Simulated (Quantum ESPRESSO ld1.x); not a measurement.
Task: The mean radii <r> (bohr) of the occupied orbitals of an atom or ion are listed with their occupations. All-electron calculation, Dirac Kohn-Sham, relativistic LDA (MacDonald-Vosko exchange, VWN5 correlation), spin-unpolarised, spherical densities, point nucleus. Program: ld1.x of Quantum ESPRESSO 7.5.

| orbital | occ. | <r> |
|---|---|---|
| 1s1/2 | 2 | 0.01182 |
| 2s1/2 | 2 | 0.04783 |
| 2p1/2 | 2 | 0.03808 |
| 2p3/2 | 2 | 0.04900 |

Name the element and its charge. Open shells, if any, fill j = l - 1/2 first.

Result: Z = 101, mendelevium, charge +93: Md93+ in [He] 2s2 2p4. The 1s radius gives Z: for a bare nucleus <r> = (2 gamma + 1)/(2Z) with gamma = sqrt(1 - (Z/c)^2), 0.01164 bohr for Z = 101, and screening makes it slightly larger (0.01182 here). The occupations add up to 8, and the charge is Z minus that.

Time and hardware: the calculation behind this needed 0.58 s of wall time on one thread of Intel Xeon at 2.6 GHz. The host was shared with other jobs.
